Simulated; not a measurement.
`B[SiH2]CCl` + `C=CS[SiH3]` → `BSC=C` + `[SiH3][SiH2]CCl`  (redistribution)

Gas-phase electronic energies from the program, PBE0-D4/def2-TZVP geometries. CCSD(T)/CBS adds triple-zeta CCSD(T) − MP2 to the extrapolated MP2 energy (def2 sets, frozen cores). Functionals use def2-TZVPP. B3LYP here is the variant with VWN-RPA as its local correlation; programs differ in this. One conformer a species, not always the lowest. Close contacts that the SMILES don't draw, and that count in the energies: Cl···B 2.22 Å in `B[SiH2]CCl`.

| level | ΔE (eV) |
| --- | --- |
| r2SCAN-D4 | -0.81 |
| B3LYP-D4 | -0.86 |
| PBE | -0.82 |
| PBE0 | -0.81 |
| HF/def2-QZVPP | -1.02 |
| MP2/def2-QZVPP | -0.75 |
| SCS-MP2/def2-QZVPP | -0.79 |
| HF/CBS(def2) | -1.02 |

Q: What does CCSD(T)/CBS give? (Estimate.)

A: Computed: -0.80 eV. The listed levels differ from it by -0.01, -0.06, -0.02, -0.01, -0.22, 0.05, 0.01, -0.22 eV.

Largest T1 diagnostic among the species: 0.014.

The D4 term adds +0.05 eV with B3LYP and +0.02 eV with PBE0; it sums over pairs of atoms, weighted by their polarisabilities, and B3LYP, whose exchange is more repulsive, gets the larger term. In def2-TZVPP, CCSD(T) changes the Hartree–Fock value by +0.20 eV (the triples alone add +0.03 eV) and MP2 changes it by +0.26 eV.

CCSD(T)/CBS has its own doubt, a few kJ/mol and more with outer-core shells, so smaller differences from it don't rank the levels.

Wall-clock times of runs on species here (9 to 11 atoms): PBE0-D4/def2-TZVPP single point (4 runs), 2.6 to 4.1 s each on 2 to 4 threads; PBE0-D4/def2-TZVP vibrational analysis (3 runs), 1.8 to 3.6 min each on 2 threads. They ran on AMD EPYC 7B13 or Arm Neoverse V2 (where recorded). Some hosts were shared, so the times are rough. The program was a development build.
